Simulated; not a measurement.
PBE exchange is replaced step by step with exact exchange (0 % is PBE, 25 % PBE0; no dispersion term), basis def2-SVP. System: Mo(C6H5F)(CO)3 (C₉H₅FMoO₃). Total charge 0; singlet. Geometry: PBE-D4/def2-SVP, each spin state at its own.

The relaxed triplet has other bonds than the singlet, so its gap is one between isomers.

Geometry of the singlet:

Cartesian coordinates in Å:
```
Mo 0.244 0.141 -0.645
C -1.052 -1.336 0.665
F -1.704 -2.438 0.277
C 0.293 -1.459 1.112
C 0.975 -0.272 1.528
C 0.303 0.987 1.566
C -1.031 1.077 1.066
C -1.740 -0.091 0.643
H 0.779 -2.443 1.114
H 2.022 -0.343 1.856
H 0.831 1.888 1.903
H -1.538 2.052 1.035
H -2.780 -0.048 0.294
C -0.139 -0.982 -2.224
O -0.390 -1.676 -3.129
C 2.114 0.245 -1.265
O 3.232 0.307 -1.598
C -0.100 1.720 -1.777
O -0.319 2.671 -2.420
```

In the def2 sets Mo takes a core potential; there is no spin–orbit coupling.

```tsv
exact exchange (%)	HOMO (eV)	LUMO (eV)	gap (eV)	triplet − singlet (kJ/mol)
5	-5.51	-2.33	3.18	225.2
10	-5.69	-2.18	3.51	225.5
35	-6.63	-1.44	5.19	225.4
50	-7.21	-0.99	6.22	223.9
```

Question: Fit a straight line to the column «triplet − singlet (kJ/mol)» against the share of exact exchange and predict its value at 15 %.

Answer: With x = exact exchange (%) and y = triplet − singlet (kJ/mol): mean x = 25, mean y = 225; Σ(x − x̄)(y − ȳ) = -35, Σ(x − x̄)² = 1350; slope b = -0.02593, intercept a = ȳ − b·x̄ = 225.6. The residuals of the fitted rows reach 0.7. At x = 15 the line gives 225.6 + (-0.02593 × 15) = 225.2; the run gave 225.8, 0.6 more than the line.

Cost: 10 timed runs behind this (inputs of 19 atoms) took 2.2 to 5.5 s of wall time each (median 2.6 s), on one NVIDIA H100 GPU, with 2 threads of AMD EPYC 7R13. Launch command: `dft run in.yaml --threads 2 --pin off --events-out ev --progress --plain --max-ram 22528MiB --backend cuda --devices 0, --max-vram 18GiB`. The hosts and some GPUs were shared, so the times are rough. The program was a development build.
